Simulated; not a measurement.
Reactions of ClF$_{2}$Ga, SMILES `[F][Ga]([F])[Cl]`.

Gas-phase electronic energies from the program, PBE0-D4/def2-TZVP geometries. CCSD(T)/CBS is the MP2 limit (def2-TZVPP, def2-QZVPP) plus CCSD(T) − MP2 in def2-TZVPP, frozen cores. This one scheme is used for every species, atoms too. Open shells (•) are unrestricted, without spin–orbit coupling. Spin–orbit coupling would lower the free atoms: a little for Cl, F; clearly for Ga. For Br, Ga outer-core shells are correlated without core-valence functions, so the limit isn't a true one: a few kJ/mol of doubt a bond, and 10 to 20 or more in all where bonds break to atoms. Scalar relativity is left out up to krypton. One conformer a species, not always the lowest.

**Question.** Order these by ΔE at CCSD(T)/CBS, lowest first. (Best estimate.)
A. `[F][Ga]([F])[Cl]` + NH₃ → `[NH2][Ga]([F])[Cl]` + H–F
B. `[F][Ga]([F])[Cl]` → Cl• + `[F][Ga][F]`•
C. `[F][Ga]([F])[Cl]` + HCl → `[F][Ga]([Cl])[Cl]` + H–F
D. `[F][Ga]([F])[Cl]` + NH₃ → `[NH2][Ga]([F])[F]` + HCl
E. `[F][Ga]([F])[Cl]` + HBr → `[F][Ga]([Cl])[Br]` + H–F
F. `[F][Ga]([F])[Cl]` + H–F → `[F][Ga]([F])[F]` + HCl
G. `[F][Ga]([F])[Cl]` + `CCO` → `CC[O][Ga]([F])[Cl]` + H–F
H. `[F][Ga]([F])[Cl]` → Cl• + 2 F• + Ga•

**Answer.** E (-53.7 kJ/mol), C (-40.5 kJ/mol), G (+10.3 kJ/mol), A (+19.5 kJ/mol), F (+42.8 kJ/mol), D (+58.5 kJ/mol), B (+428.6 kJ/mol), H (+1317.4 kJ/mol).

Largest T1 diagnostic: 0.017, for `[F][Ga][F]`•.

Wall times of runs on species here (2 to 11 atoms): PBE0-D4/def2-TZVPP single point (13 runs), 0.15 to 3.5 s each on 2 to 4 threads, plus one NVIDIA H100 GPU for one of the runs; PBE0-D4/def2-TZVP vibrational analysis (13 runs), 1.2 s to 2 min each on 2 to 4 threads, plus one NVIDIA H100 GPU for one of the runs. They ran on AMD EPYC 7R13 or Arm Neoverse V2 (where recorded). Some hosts and some GPUs were shared, so the times are rough. The program was a development build.
